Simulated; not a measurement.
A rate constant, worked out

An elementary step of CH5AlClNO, closed shell (CH₅AlClNO ([CH3][NH][Al]([OH])[Cl]) → CH₅N ([CH3][NH2]) + AlClO (still joined by a long Al–N bond); Al–N, O–H broken or loosened, N–H formed or tightened). The start structure is the reactant molecule, and the electronic barrier above it is 2.279 eV by CCSD(T) at an estimated basis limit (MP2 extrapolated from triple and quadruple zeta, plus CCSD(T) − MP2 in triple zeta). Computed with an electronic-structure code (basis: def2-TZVPP and def2-QZVPP); correlated methods freeze the cores. Extrapolation: Hartree–Fock as exp(−7.88 √X), correlation as X^−2.97. Harmonic wavenumbers at PBE0-D4/def2-TZVP, in cm⁻¹:

Start: 99, 114, 137, 186, 248, 273, 297, 503, 505, 593, 742, 905, 1086, 1141, 1164, 1402, 1461, 1483, 1517, 3011, 3058, 3100, 3613, 3979.

Saddle: 1207i, 93, 144, 159, 207, 282, 390, 570, 653, 729, 1026, 1046, 1105, 1152, 1353, 1458, 1491, 1510, 1525, 1979, 3046, 3117, 3127, 3558.

Work out the transition-state-theory rate constant at 300 K from these numbers alone (harmonic vibrations; rotation, path degeneracy and anharmonicity left out), and the Wigner tunnelling factor. Use 1 cm⁻¹ = 1.2398 × 10⁻⁴ eV and k_B = 8.617 × 10⁻⁵ eV/K.

Zero-point energies, half the sums: start 30617/2 cm⁻¹ = 1.8980 eV; saddle, real modes only, 29720/2 cm⁻¹ = 1.8424 eV.
Barrier with zero-point energy: 2.279 + 1.8424 − 1.8980 = 2.2234 eV.
k_BT = 0.02585 eV, so the barrier is 86.00 k_BT.
Vibrational partition functions from the zero-point level, ln q = −Σ ln(1 − exp(−hν/k_BT)): start 4.354, saddle 3.446.
k = (k_BT/h) exp(ln q‡ − ln q) exp(−E0/k_BT), with log₁₀(k_BT/h in s⁻¹) = 12.80: log₁₀ k = 12.80 + (-0.908 − 86.00)/2.3026 = -24.94, so k ≈ 1 × 10^(-25) s⁻¹.
Wigner factor: 1 + (hν‡/k_BT)²/24 = 1 + (5.79)²/24 = 2.40, too large for this simple formula to be trusted. A change of 1 kcal/mol (0.043 eV) in the barrier would change k by a factor of 5.4 at this temperature.

T1 diagnostic: at most 0.019.

Labels in which every atom is bracketed show which atoms are joined, not bond orders.

For scale, one of the runs: CCSD(T)/def2-TZVPP, 247 basis functions, launched by `dft run in.yaml --threads 4 --pin off --events-out ev --progress --plain --max-ram 9574MiB`. Time: 4.3 min of wall clock on 4 CPU threads of an AMD EPYC; the host was shared. Peak host memory: 5 GiB.
